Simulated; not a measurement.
Problem. These are the eigenvalues of the occupied orbitals of an atom or ion with whole-number occupations (eV). Calculated with a radial shooting solver on a logarithmic mesh with Libxc functionals: Dirac Kohn-Sham, PBE, spin-unpolarised, spherical densities, finite nucleus; Fermi nuclear charge, rms radius of each element as measured or else 0.836 A^(1/3) + 0.57 fm.

orbital  eigenvalue
1s1/2     -131698.8
2s1/2     -25104.01
2p1/2     -24284.41
2p3/2     -19288.33
3s1/2     -6442.766
3p1/2     -6061.333
3p3/2     -4894.244
3d3/2     -4289.095
3d5/2     -4059.741
4s1/2     -1690.470
4p1/2     -1514.211
4p3/2     -1201.875
4d3/2     -921.6121
4d5/2     -865.2681
4f5/2     -496.1386
4f7/2     -480.8092
5s1/2     -382.7459
5p1/2     -311.3103
5p3/2     -232.7951
5d3/2     -127.8420
5d5/2     -116.1529
6s1/2      -53.9800
6p1/2      -33.0790
6p3/2      -20.9934
5f5/2       -4.3120
7s1/2       -3.9476
5f7/2       -2.8587

Which element is it, and in what charge state? The configuration may be excited. Open shells, if any, are shared by 2j + 1.

Solution. Z = 97, berkelium, charge 0: Bk in [Rn] 5f9 7s2. The list shows which subshells hold electrons but not how many an open one holds; the 1s level, -4839.8 hartree, gives Z - s = 98.4 by -(Z - s)^2/2, which with screening and relativity narrows Z to a few neighbours, and the depths of the outer levels then fix element, charge and occupations together.

The run behind this took 0.16 s on one thread (processor not recorded).
